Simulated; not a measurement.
Someone proposes this structure and relaxes it. Tetraantimony, multiplicity 5.

```xyz
4

Sb     1.6134    -0.2053    -0.4731
Sb    -0.9434    -1.2354    -0.6976
Sb    -0.1129    -0.0773     1.7193
Sb    -0.5571     1.5180    -0.5486
```
Charge 0, spin multiplicity 5.

Method: PBE0/def2-TZVP with def2 ECPs, unrestricted.

After 11 energy evaluations the energy has fallen by 301.6 kJ/mol and it rearranges, SMILES [Sb][Sb]1[Sb][Sb]1. Against the intended bonding: No longer counted as bonds: Sb2–Sb3 (2.81 → 4.31 Å), Sb3–Sb4 (2.81 → 4.31 Å). The end point (Cs): minimum.

Final geometry:
```xyz
4

Sb     1.2322    -0.1700    -0.0968
Sb    -1.0396    -1.2206    -1.3229
Sb     0.4462    -0.2047     2.5896
Sb    -0.6388     1.5953    -1.1698
```

At this level the state lies 279.5 kJ/mol above the end found at multiplicity 1. At the end point <S²> = 6.03. Spin–orbit coupling is left out, which matters for heavy atoms. Bonds are judged by distance (1.2 times the sum of covalent radii, 1.32 for bridging hydrogen, 1.5 where pieces are held stiffly; atoms across a flat four-ring of two O, N, S or halogen bridges, and doubly bridged s-block atoms, are not joined).
